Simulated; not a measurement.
Reactions of CCl$_{2}$InN (`N#[C][In]([Cl])[Cl]`).

Calculated with an electronic-structure code (gas phase, PBE0-D4/def2-TZVP geometries, no zero-point term in ΔE). CCSD(T)/CBS adds triple-zeta CCSD(T) − MP2 to the extrapolated MP2 energy (def2 sets, frozen cores). This one scheme is used for every species. Double bonds are as drawn, so ΔE can hold a change between cis and trans. DFT in def2-TZVPP. def2 core potentials past Kr. For Br, In, Se outer-core shells are correlated without core-valence functions, which leaves a few kJ/mol of doubt a bond. Scalar relativity is left out up to krypton. Each species was taken in one conformer, which may not be the lowest.

```
                                                                      reaction  CCSD(T)/CBS(def2) (kJ/mol)
                      `N#[C][In]([Cl])[Cl]` + `BF` → `N#CBF` + `[Cl][InH][Cl]`                         -23
       `N#[C][In]([Cl])[Cl]` + `C/C=C/Br` → `[Cl][In]([Cl])[Br]` + `C/C=C/C#N`                        -157
               `N#[C][In]([Cl])[Cl]` + `CNC` → `C[N](C)[In]([Cl])[Cl]` + `C#N`                           ?
         `N#[C][In]([Cl])[Cl]` + `ClB[SeH]` → `[Cl][In]([Cl])[SeH]` + `N#CBCl`                         -52
                    `N#[C][In]([Cl])[Cl]` + H₂S → `[SH][In]([Cl])[Cl]` + `C#N`                         -67
          `N#[C][In]([Cl])[Cl]` + `OB(F)F` → `[OH][In]([Cl])[Cl]` + `N#CB(F)F`                         101
`N#[C][In]([Cl])[Cl]` + `[SiH3]C1BO1` → `[Cl][In]([Cl])[CH]1BO1` + `N#C[SiH3]`                           ?
   `N#[C][In]([Cl])[Cl]` + `C[SiH2]BN` → `[CH3][In]([Cl])[C]#N` + `NB[SiH2]Cl`                           4
                `N#[C][In]([Cl])[Cl]` + CH₃NH₂ → `C[NH][In]([Cl])[Cl]` + `C#N`                           ?
 `N#[C][In]([Cl])[Cl]` + `[SiH3][SiH3]` → `[SiH3][In]([Cl])[Cl]` + `N#C[SiH3]`                         -63
```

Q: Fill in the missing values. (An estimate is asked.)

A: Computed: `N#[C][In]([Cl])[Cl]` + `CNC` → `C[N](C)[In]([Cl])[Cl]` + `C#N`: +5.1 kJ/mol; `N#[C][In]([Cl])[Cl]` + `[SiH3]C1BO1` → `[Cl][In]([Cl])[CH]1BO1` + `N#C[SiH3]`: -10.4 kJ/mol; `N#[C][In]([Cl])[Cl]` + CH₃NH₂ → `C[NH][In]([Cl])[Cl]` + `C#N`: +8.1 kJ/mol.

Largest T1 diagnostic: 0.016, for `[SiH3]C1BO1`.

Wall times of runs on species here (3 to 12 atoms): PBE0-D4/def2-TZVPP single point (28 runs), 0.25 to 4.7 s each on 2 to 4 threads, plus one NVIDIA H100 GPU for one of the runs; PBE0-D4/def2-TZVP relaxation (28 runs), 0.6 to 55 s each on 2 to 4 threads, plus one NVIDIA H100 GPU for 3 of the runs; CCSD(T)/def2-TZVPP single point (28 runs), 0.3 s to 10 min each on 2 to 4 threads, plus one NVIDIA H100 GPU for 3 of the runs; PBE0-D4/def2-TZVP vibrational analysis (27 runs), 2.1 s to 3.2 min each on 2 to 4 threads, plus one NVIDIA H100 GPU for 2 of the runs. They ran on various AMD EPYC, Arm Neoverse and Intel Xeon processors (where recorded). Some hosts and some GPUs were shared, and the program was a development build.
